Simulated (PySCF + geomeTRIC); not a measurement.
These are PySCF + geomeTRIC with PBE0-D4/def2-TZVP values and carry that method's errors. In this run the bonds changed from the drawn structure C1=C[SiH]=[SiH]1. fastk is a local helper that only speeds up exchange builds. No frequencies were computed at this level; a stability line speaks of the orbitals, not of the geometry.

```python
import json, numpy as np
from pyscf import gto, dft
from fastk import lowrank_exchange
atoms = """
C     -0.125259    -0.921970    -0.171612
C     -1.006051     0.080486    -0.301902
Si     0.033472     1.675067    -0.472373
Si     1.530207    -0.084741     0.048721
H     -0.397645    -1.969360    -0.099681
H     -2.077497    -0.075719    -0.379003
H     -0.243989     2.274222     0.887415
H      2.344004    -1.128945     0.746915
"""
def scf(charge, spin, dm0=None):
    mol = gto.M(atom=atoms, basis='def2-tzvp', ecp={}, charge=charge, spin=spin, verbose=3, max_memory=3780)
    mf = dft.KS(mol, xc='pbe0').density_fit(auxbasis="def2-universal-jkfit")
    mf.disp = 'd4'
    mf.grids.level = 3
    mf.conv_tol = 1e-8
    mf.max_cycle = 60
    mf.kernel(dm0)
    if not mf.converged:
        mf = mf.newton().run(mf.mo_coeff, mf.mo_occ).undo_soscf()
    return mf
mf = scf(0, 0)
from pyscf.geomopt.geometric_solver import kernel as optimize
path = []
done, mol = optimize(mf, maxsteps=80, assert_convergence=False, callback=lambda env: path.append((env["energy"], bool(env["g_scanner"].converged))))
res = dict(converged=bool(done and path[-1][1]), energy=path[-1][0], path=[e for e, c in path], xyz=mol.atom_coords(unit="Angstrom").tolist(), nao=mol.nao)
json.dump(res, open("result.json", "w"))
```

Output:

```
converged SCF energy = -657.163444233831
Geometry optimization cycle 1
converged SCF energy = -657.16344423577
cycle 1: E = -657.163444236  dE = -657.163  norm(grad) = 0.0688542
Geometry optimization cycle 2
converged SCF energy = -657.177771272614
cycle 2: E = -657.177771273  dE = -0.014327  norm(grad) = 0.0510499
Geometry optimization cycle 3
converged SCF energy = -657.189456778475
cycle 3: E = -657.189456778  dE = -0.0116855  norm(grad) = 0.0236027
Geometry optimization cycle 4
converged SCF energy = -657.195856633391
cycle 4: E = -657.195856633  dE = -0.00639985  norm(grad) = 0.0311389
Geometry optimization cycle 5
converged SCF energy = -657.198104418329
cycle 5: E = -657.198104418  dE = -0.00224778  norm(grad) = 0.023769
Geometry optimization cycle 6
converged SCF energy = -657.199122482389
cycle 6: E = -657.199122482  dE = -0.00101806  norm(grad) = 0.0204734
Geometry optimization cycle 7
converged SCF energy = -657.199976606083
cycle 7: E = -657.199976606  dE = -0.000854124  norm(grad) = 0.00620528
Geometry optimization cycle 8
converged SCF energy = -657.200248002742
cycle 8: E = -657.200248003  dE = -0.000271397  norm(grad) = 0.00504967
Geometry optimization cycle 9
converged SCF energy = -657.200376774783
cycle 9: E = -657.200376775  dE = -0.000128772  norm(grad) = 0.00245841
Geometry optimization cycle 10
converged SCF energy = -657.20039237176
cycle 10: E = -657.200392372  dE = -1.5597e-05  norm(grad) = 0.000797931
Geometry optimization cycle 11
converged SCF energy = -657.200393962288
cycle 11: E = -657.200393962  dE = -1.59053e-06  norm(grad) = 0.000348618
Geometry optimization cycle 12
converged SCF energy = -657.200394358657
cycle 12: E = -657.200394359  dE = -3.96369e-07  norm(grad) = 0.000144713
<class 'geometric.internal.Distance'> : 8
<class 'geometric.internal.Angle'> : 8
<class 'geometric.internal.LinearAngle'> : 2
<class 'geometric.internal.OutOfPlane'> : 3
<class 'geometric.internal.Dihedral'> : 14
<class 'geometric.internal.TranslationX'> : 1
<class 'geometric.internal.TranslationY'> : 1
<class 'geometric.internal.TranslationZ'> : 1
<class 'geometric.internal.RotationA'> : 1
<class 'geometric.internal.RotationB'> : 1
<class 'geometric.internal.RotationC'> : 1
Step    0 : Gradient = 2.434e-02/4.102e-02 (rms/max) Energy = -657.1634442358
Step    1 : Displace = 9.960e-02/1.260e-01 (rms/max) Trust = 1.000e-01 (=) Grad = 1.805e-02/3.422e-02 (rms/max) E (change) = -657.1777712726 (-1.433e-02) Quality = 0.937
Step    2 : Displace = 1.394e-01/1.952e-01 (rms/max) Trust = 1.414e-01 (+) Grad = 8.345e-03/1.326e-02 (rms/max) E (change) = -657.1894567785 (-1.169e-02) Quality = 1.101
Step    3 : Displace = 1.823e-01/2.868e-01 (rms/max) Trust = 2.000e-01 (+) Grad = 1.101e-02/1.970e-02 (rms/max) E (change) = -657.1958566334 (-6.400e-03) Quality = 1.377
Step    4 : Displace = 1.107e-01/1.911e-01 (rms/max) Trust = 2.828e-01 (+) Grad = 8.404e-03/1.784e-02 (rms/max) E (change) = -657.1981044183 (-2.248e-03) Quality = 0.937
Step    5 : Displace = 5.689e-02/7.989e-02 (rms/max) Trust = 3.000e-01 (+) Grad = 7.238e-03/1.555e-02 (rms/max) E (change) = -657.1991224824 (-1.018e-03) Quality = 0.487
Step    6 : Displace = 2.107e-02/2.605e-02 (rms/max) Trust = 3.000e-01 (=) Grad = 2.194e-03/3.105e-03 (rms/max) E (change) = -657.1999766061 (-8.541e-04) Quality = 1.198
Step    7 : Displace = 2.436e-02/4.522e-02 (rms/max) Trust = 3.000e-01 (=) Grad = 1.785e-03/3.939e-03 (rms/max) E (change) = -657.2002480027 (-2.714e-04) Quality = 1.362
Step    8 : Displace = 1.702e-02/3.372e-02 (rms/max) Trust = 3.000e-01 (=) Grad = 8.692e-04/1.536e-03 (rms/max) E (change) = -657.2003767748 (-1.288e-04) Quality = 1.212
Step    9 : Displace = 3.778e-03/6.542e-03 (rms/max) Trust = 3.000e-01 (=) Grad = 2.821e-04/5.628e-04 (rms/max) E (change) = -657.2003923718 (-1.560e-05) Quality = 1.156
Step   10 : Displace = 1.018e-03/1.527e-03 (rms/max) Trust = 3.000e-01 (=) Grad = 1.233e-04/2.549e-04 (rms/max) E (change) = -657.2003939623 (-1.591e-06) Quality = 1.245
Step   11 : Displace = 6.337e-04/8.836e-04 (rms/max) Trust = 3.000e-01 (=) Grad = 5.116e-05/1.093e-04 (rms/max) E (change) = -657.2003943587 (-3.964e-07) Quality = 1.184
Converged! =D
```

Cost: about 3 core-minutes (a rough figure).
